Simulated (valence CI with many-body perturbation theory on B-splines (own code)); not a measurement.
Forbidden lines of Fl65+

Calculated by configuration interaction combined with many-body perturbation theory (CI+MBPT): three valence electrons over a frozen Dirac-Fock core [Kr] 4d10, a basis of 7 s, 7 p, 7 d, 7 f, 4 g, 2 h functions for each j, with the one-electron correlation potential Σ1 (screened to all orders), the two-electron term Σ2, the three-electron term Σ3, Breit, model QED; selected single and double excitations, second order for the rest, scaled by the run's own slope (own B-spline code, finite nucleus).

No measured spectrum was set against this ion. As an estimate, large intervals hold to a few tenths of a per cent, small ones and those within an open d or f shell to about a per cent. The list stops below the first excitations out of the core. Only levels of the ground parity were solved; by the run's estimate the other parity begins above the list, which can be wrong where configurations are misplaced. The start configuration was taken from a lighter ion of the sequence.

Lines 1 to 50 of 120 in falling wavelength, among levels below 340.65 eV, chosen from the decays that carry over 1 % of a level's rate. Wavelengths and rates use the calculated energies. Electric multipoles are in the length gauge, E1 and E2 with the static RPA response of the core. S is in atomic units (e²a₀⁴ for E2 and M2, e²a₀⁶ for E3), for M1 in squared Bohr magnetons. Weak lines are less certain than strong ones. Lines between different terms over intervals too small for the method are left out, as are lines whose strength nearly cancels. The highest levels of a list are the least certain.

Levels are named by their leading jj configuration (3d3/2^4 stands for four electrons in 3d with j = 3/2), which in mixed levels can hold well under half, so a name can repeat and another be missing. Letters in brackets count levels of one name in rising energy.

```
λ vac (Å)                       Upper                       Lower  Type   A (s⁻¹)  S (a.u.)
     2691      (4f5/2^2 4f7/2) J=15/2      (4f5/2^2 4f7/2) J=13/2    M1  3.16e+02  3.65e+00
     2674   (4f5/2^2 4f7/2) J=9/2 [b]  (4f5/2^2 4f7/2) J=11/2 [b]    M1  3.08e+02  2.18e+00
     1773             (4f5/2^3) J=5/2             (4f5/2^3) J=3/2    M1  3.40e+01  4.22e-02
     1635   (4f5/2^2 4f7/2) J=9/2 [b]   (4f5/2^2 4f7/2) J=7/2 [b]    M1  1.96e+03  3.17e+00
     1409  (4f5/2^2 4f7/2) J=11/2 [b]      (4f5/2^2 4f7/2) J=13/2    M1  5.58e+02  6.95e-01
     1341      (4f5/2^2 4f7/2) J=13/2  (4f5/2^2 4f7/2) J=11/2 [a]    M1  4.27e+03  5.35e+00
    962.3  (4f5/2^2 4f7/2) J=11/2 [b]   (4f5/2^2 4f7/2) J=9/2 [a]    M1  1.24e+03  4.90e-01
    742.7   (4f5/2^2 4f7/2) J=7/2 [c]   (4f5/2^2 4f7/2) J=9/2 [b]    M1  3.99e+03  4.85e-01
    707.7   (4f5/2^2 4f7/2) J=9/2 [b]   (4f5/2^2 4f7/2) J=9/2 [a]    M1  2.29e+03  3.01e-01
    706.3             (4f5/2^3) J=5/2             (4f5/2^3) J=9/2    E2  4.24e+00  3.99e-03
    687.1  (4f5/2^2 4f7/2) J=11/2 [b]  (4f5/2^2 4f7/2) J=11/2 [a]    M1  1.46e+03  2.10e-01
    570.8   (4f5/2^2 4f7/2) J=7/2 [c]   (4f5/2^2 4f7/2) J=5/2 [b]    M1  1.98e+04  1.09e+00
    546.7   (4f5/2^2 4f7/2) J=9/2 [b]  (4f5/2^2 4f7/2) J=11/2 [a]    M1  5.79e+02  3.51e-02
    510.7   (4f5/2^2 4f7/2) J=7/2 [c]   (4f5/2^2 4f7/2) J=7/2 [b]    M1  3.10e+03  1.22e-01
    498.5   (4f5/2 4f7/2^2) J=5/2 [c]   (4f5/2 4f7/2^2) J=3/2 [b]    M1  3.06e+04  8.43e-01
    414.9   (4f5/2^2 4f7/2) J=7/2 [c]   (4f5/2^2 4f7/2) J=5/2 [a]    M1  9.72e+03  2.06e-01
    397.7   (4f5/2 4f7/2^2) J=5/2 [b]   (4f5/2^2 4f7/2) J=7/2 [c]    M1  2.56e+04  3.58e-01
    375.7   (4f5/2 4f7/2^2) J=7/2 [b]   (4f5/2^2 4f7/2) J=7/2 [c]    M1  1.80e+05  2.83e+00
    338.5            (4f7/2^3) J=15/2      (4f5/2 4f7/2^2) J=17/2    M1  3.02e+04  6.95e-01
    332.3   (4f5/2 4f7/2^2) J=9/2 [c]   (4f5/2^2 4f7/2) J=7/2 [c]    M1  4.65e+04  6.32e-01
    319.7   (4f5/2^2 4f7/2) J=5/2 [a]             (4f5/2^3) J=5/2    M1  8.31e+04  6.04e-01
    316.4   (4f5/2^2 4f7/2) J=7/2 [a]             (4f5/2^3) J=5/2    M1  3.10e+04  2.91e-01
    316.2   (4f5/2^2 4f7/2) J=3/2 [a]             (4f5/2^3) J=5/2    M1  5.42e+04  2.54e-01
    311.1  (4f5/2 4f7/2^2) J=11/2 [a]  (4f5/2^2 4f7/2) J=11/2 [b]    M1  6.53e+04  8.74e-01
    307.0   (4f5/2 4f7/2^2) J=9/2 [b]   (4f5/2^2 4f7/2) J=9/2 [b]    M1  2.74e+05  2.94e+00
    299.5  (4f5/2 4f7/2^2) J=13/2 [a]      (4f5/2^2 4f7/2) J=13/2    M1  2.10e+05  2.93e+00
    299.1   (4f5/2 4f7/2^2) J=7/2 [c]   (4f5/2^2 4f7/2) J=7/2 [c]    M1  2.20e+05  1.75e+00
    294.7   (4f5/2 4f7/2^2) J=3/2 [a]   (4f5/2^2 4f7/2) J=3/2 [b]    M1  3.69e+04  1.40e-01
    293.5   (4f5/2 4f7/2^2) J=3/2 [a]   (4f5/2^2 4f7/2) J=5/2 [b]    M1  1.04e+05  3.88e-01
    286.8  (4f5/2 4f7/2^2) J=11/2 [b]   (4f5/2^2 4f7/2) J=9/2 [b]    M1  2.09e+05  2.19e+00
    286.6   (4f5/2 4f7/2^2) J=7/2 [a]   (4f5/2^2 4f7/2) J=7/2 [b]    M1  1.38e+05  9.61e-01
    282.4      (4f5/2 4f7/2^2) J=15/2      (4f5/2^2 4f7/2) J=15/2    M1  5.04e+05  6.73e+00
    279.3   (4f5/2^2 4f7/2) J=7/2 [b]             (4f5/2^3) J=5/2    M1  1.02e+06  6.59e+00
    273.8   (4f5/2 4f7/2^2) J=5/2 [a]   (4f5/2^2 4f7/2) J=3/2 [b]    M1  1.09e+05  4.97e-01
    270.9   (4f5/2^2 4f7/2) J=5/2 [a]             (4f5/2^3) J=3/2    M1  7.61e+05  3.36e+00
    268.9             (4f7/2^3) J=9/2   (4f5/2 4f7/2^2) J=9/2 [b]    M1  1.12e+05  8.08e-01
    268.3   (4f5/2^2 4f7/2) J=3/2 [a]             (4f5/2^3) J=3/2    M1  7.43e+05  2.13e+00
    268.0            (4f7/2^3) J=15/2      (4f5/2 4f7/2^2) J=15/2    M1  6.15e+05  7.02e+00
    266.9            (4f7/2^3) J=11/2  (4f5/2 4f7/2^2) J=13/2 [b]    M1  8.32e+04  7.04e-01
    266.7   (4f5/2 4f7/2^2) J=9/2 [a]   (4f5/2^2 4f7/2) J=7/2 [a]    M1  4.21e+05  2.96e+00
    264.8            (4f7/2^3) J=11/2  (4f5/2 4f7/2^2) J=11/2 [b]    M1  4.70e+05  3.88e+00
    264.6  (4f5/2^2 4f7/2) J=11/2 [a]             (4f5/2^3) J=9/2    M1  1.49e+06  1.23e+01
    264.1   (4f5/2^2 4f7/2) J=5/2 [b]             (4f5/2^3) J=5/2    M1  5.90e+05  2.42e+00
    263.1   (4f5/2^2 4f7/2) J=3/2 [b]             (4f5/2^3) J=5/2    M1  3.33e+05  8.99e-01
    259.0  (4f5/2 4f7/2^2) J=11/2 [b]  (4f5/2^2 4f7/2) J=11/2 [b]    M1  5.98e+05  4.62e+00
    258.7       (4f5/2 4f7/2^2) J=1/2   (4f5/2^2 4f7/2) J=3/2 [b]    M1  9.16e+05  1.18e+00
    258.4   (4f5/2 4f7/2^2) J=9/2 [b]   (4f5/2^2 4f7/2) J=7/2 [b]    M1  1.20e+06  7.66e+00
    258.2   (4f5/2 4f7/2^2) J=5/2 [a]   (4f5/2^2 4f7/2) J=7/2 [b]    M1  1.69e+05  6.49e-01
    258.2       (4f5/2 4f7/2^2) J=1/2       (4f5/2^2 4f7/2) J=1/2    M1  1.15e+05  1.46e-01
    257.0  (4f5/2 4f7/2^2) J=13/2 [b]  (4f5/2^2 4f7/2) J=11/2 [b]    M1  2.65e+05  2.34e+00
```

The calculation behind this took 36 s (wall time) on one thread of Intel Xeon at 2.3 GHz. The host was shared with other jobs.
